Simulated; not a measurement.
The numbers below are computed, except where a source is named.
Species: Sn+. Configuration: [Kr] 4d9.5 5s2 5p1 5d0.5 (fractional occupations, a model configuration).

Level of theory: Dirac Kohn-Sham, PBE, spin-unpolarised, spherical densities, finite nucleus; open shells fill j = l - 1/2 first; Fermi nuclear charge, rms radius 4.6519 fm (a radial shooting solver on a logarithmic mesh with Libxc functionals).

Energy parts (hartree):
part                        energy
total                  -6178.01288
kinetic                 6505.08924
electron-nucleus      -14973.65954
Hartree                 2455.30485
exchange-correlation    -164.74742

Orbitals (lengths in bohr, moments of r in powers of bohr; r(max) is where P^2 peaks):
orbital  occ.  eigenvalue (hartree)      <r^4>   r(max)  small-component weight
1s1/2       2             -1065.986  3.406e-06  0.01877                3.37e-02
2s1/2       2             -161.3103  0.0005913   0.1062                7.14e-03
2p1/2       2             -150.7129  0.0003812  0.08180                7.16e-03
2p3/2       4             -142.2373  0.0004481  0.08632                6.83e-03
3s1/2       2             -31.53393    0.02646   0.3077                2.06e-03
3p1/2       2             -27.22887    0.02568   0.2941                2.01e-03
3p3/2       4             -25.68095    0.02914   0.3044                1.92e-03
3d3/2       4             -18.07324    0.02491   0.2494                1.80e-03
3d5/2       6             -17.75370    0.02592   0.2523                1.78e-03
4s1/2       2              -5.40146     0.8476   0.7454                5.58e-04
4p1/2       2              -3.96680      1.117   0.7711                4.99e-04
4p3/2       4              -3.68653      1.278   0.7955                4.72e-04
4d3/2       4              -1.43412      3.333   0.8773                3.31e-04
4d5/2     5.5              -1.39468      3.514   0.8865                3.23e-04
5s1/2       2              -0.74172      48.65    1.940                8.51e-05
5p1/2       1              -0.46003      109.5    2.273                5.78e-05
5p3/2       0              -0.43572      126.3    2.358                5.38e-05
6s1/2       0              -0.18696       2016    5.223                1.57e-05
5d3/2     0.5              -0.14712       1461    4.083                1.65e-05
5d5/2       0              -0.14587       1508    4.128                1.63e-05

The highest occupied level is 5d3/2 at -4.003 eV. The configuration is held as typed, so some empty levels lie below it. The density falls to 0.001 e/bohr^3 at r = 4.39 bohr.

The calculation behind this took 0.13 s on one thread (processor not recorded).
